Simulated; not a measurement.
Es29+, configuration [Xe] 4f14 5d2 (the NIST ground configuration).

Calculated with a radial shooting solver on a logarithmic mesh with Libxc functionals: scalar-relativistic Kohn-Sham, PBE, spin-unpolarised, spherical densities, point nucleus.

Energy parts (eV):
| part | energy |
|---|---|
| total | -911125.34 |
| kinetic | 1115244.90 |
| electron-nucleus | -2287703.33 |
| Hartree | 275127.04 |
| exchange-correlation | -13793.94 |

Orbitals (lengths in bohr, moments of r in powers of bohr):
| orbital | occ. | eigenvalue (eV) | <r^2> |
|---|---|---|---|
| 1s | 2 | -140202.6 | 0.0002103 |
| 2s | 2 | -27645.55 | 0.003112 |
| 2p | 6 | -22427.20 | 0.002916 |
| 3s | 2 | -7740.328 | 0.01995 |
| 3p | 6 | -6316.954 | 0.02214 |
| 3d | 10 | -5233.995 | 0.01855 |
| 4s | 2 | -2628.848 | 0.08989 |
| 4p | 6 | -2162.584 | 0.1069 |
| 4d | 10 | -1747.809 | 0.1145 |
| 4f | 14 | -1328.663 | 0.1064 |
| 5s | 2 | -1159.715 | 0.3363 |
| 5p | 6 | -995.0146 | 0.4078 |
| 5d | 2 | -834.3961 | 0.4802 |

The highest occupied level is 5d at -834.40 eV. Summed over all electrons, <r^2> = 7.918 bohr^2, which gives a Langevin (diamagnetic) susceptibility term of -6.27 x 10^-6 cm^3/mol. For comparison, the ionisation energy in NIST's Atomic Spectra Database is 861 eV (theoretical). In exact Kohn-Sham theory the highest level is minus the ionisation energy, but local and semilocal functionals leave it too shallow, through self-interaction and a potential that decays too fast; potentials with the right tail come closer.

Beside tabulated values, note that spin-unpolarised runs miss the spin-polarisation part of the exchange energy of open shells, and scalar-relativistic runs lack spin-orbit coupling.

Timing: the calculation behind this took 0.16 s on one thread (processor not recorded).
